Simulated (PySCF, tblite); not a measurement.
Isomers of C7H9NOSi. Method: GFN2-xTB as coded in tblite; computed harmonic values from a numerical Hessian at the method's own geometry, unscaled. Errors from tens to a few hundred cm⁻¹ against measured bands are possible. Modes of hydrogen on silicon can be 10 to 20 % off. One conformer each.

Electronic energies: PBE0/pcSseg-1 single points on the GFN2-xTB geometries (PySCF, gas phase).

| SMILES | electronic energy, lowest = 0 (kJ/mol) |
| --- | --- |
| C=C1C=C(C(=O)[SiH2]N)C1=C | 331.6 |
| C=C[Si@H]1C=CC(NC=O)=C1 | 208.8 |
| O=CN[SiH2]c1ccccc1 | 0.0 |
| C/C(C=O)=C\C=C/[SiH2]C#N | 243.7 |
| C[C@H]1[SiH2]C=C1C#CC(N)=O | 332.3 |
| O=CN[C@]12C=C[C@@]1([SiH3])C=C2 | 426.3 |
| N#CCCOC1=C[SiH2]C=C1 | 268.0 |
| C#C[C@@H]1C[SiH2]OC[C@H]1C#N | 272.7 |

Task: How do GFN2-xTB zero-point energies change the relative energies?

Result: 
```csv
SMILES,ZPE (kJ/mol),of it from modes above 1550 cm⁻¹,electronic (kJ/mol),"with ZPE, lowest = 0 (kJ/mol)",lowest mode (cm⁻¹),rings
O=CN[SiH2]c1ccccc1,365.5,186.1,0.0,0.0,12i,1
C=C[Si@H]1C=CC(NC=O)=C1,365.3,200.5,208.8,208.5,37,1
C/C(C=O)=C\C=C/[SiH2]C#N,353.5,195.9,243.7,231.7,23,0
N#CCCOC1=C[SiH2]C=C1,361.0,186.2,268.0,263.5,36,1
C#C[C@@H]1C[SiH2]OC[C@H]1C#N,364.1,181.5,272.7,271.3,66,1
C=C1C=C(C(=O)[SiH2]N)C1=C,352.6,201.8,331.6,318.7,27,1
C[C@H]1[SiH2]C=C1C#CC(N)=O,357.8,192.9,332.3,324.6,7,1
O=CN[C@]12C=C[C@@]1([SiH3])C=C2,356.3,182.1,426.3,417.0,19,2
```

The zero-point energies span 12.9 kJ/mol, from `C=C1C=C(C(=O)[SiH2]N)C1=C` to `O=CN[SiH2]c1ccccc1`. Slightly imaginary modes are left out of the zero-point energy: `O=CN[SiH2]c1ccccc1` 11.9i cm⁻¹. The order is unchanged.

Task: And how do the electronic energies of GFN2-xTB itself compare?

Result: `O=CN[SiH2]c1ccccc1` 0.0; `C=C[Si@H]1C=CC(NC=O)=C1` 283.3; `C/C(C=O)=C\C=C/[SiH2]C#N` 342.9; `N#CCCOC1=C[SiH2]C=C1` 274.1; `C#C[C@@H]1C[SiH2]OC[C@H]1C#N` 156.9; `C=C1C=C(C(=O)[SiH2]N)C1=C` 322.7; `C[C@H]1[SiH2]C=C1C#CC(N)=O` 320.9; `O=CN[C@]12C=C[C@@]1([SiH3])C=C2` 295.4 kJ/mol, lowest = 0. Against the energies above, taken from the same isomer `O=CN[SiH2]c1ccccc1`, the largest difference is 130.9 kJ/mol.

Task: What do entropy and thermal enthalpy add at 298.15 K and 1 bar (rigid rotor, harmonic oscillator, one conformer each)?

Result: 
```csv
SMILES,point group,symmetry number,S (J/(mol K)),H − H(0) (kJ/mol),ZPE + H − H(0) − TS (kJ/mol)
C=C[Si@H]1C=CC(NC=O)=C1,C1,1,439.7,31.64,265.8
N#CCCOC1=C[SiH2]C=C1,Cs,1,435.2,31.10,262.4
C#C[C@@H]1C[SiH2]OC[C@H]1C#N,C1,1,422.8,30.83,268.9
C=C1C=C(C(=O)[SiH2]N)C1=C,C1,1,460.5,34.46,249.8
```

Not tabulated: `O=CN[SiH2]c1ccccc1` (lowest mode only 12i cm⁻¹); `C/C(C=O)=C\C=C/[SiH2]C#N` (lowest mode only 23 cm⁻¹); `C[C@H]1[SiH2]C=C1C#CC(N)=O` (lowest mode only 7 cm⁻¹); `O=CN[C@]12C=C[C@@]1([SiH3])C=C2` (lowest mode only 19 cm⁻¹).

Wall time of the runs with 19 atoms in the input: PBE0/pcSseg-1 NMR shielding in PySCF (8 runs), 53 s to 2.7 min each. They ran on one thread of various Arm Neoverse and Intel Xeon processors. Each time covers all that its run computed. The hosts were shared with other jobs, which can slow a run.
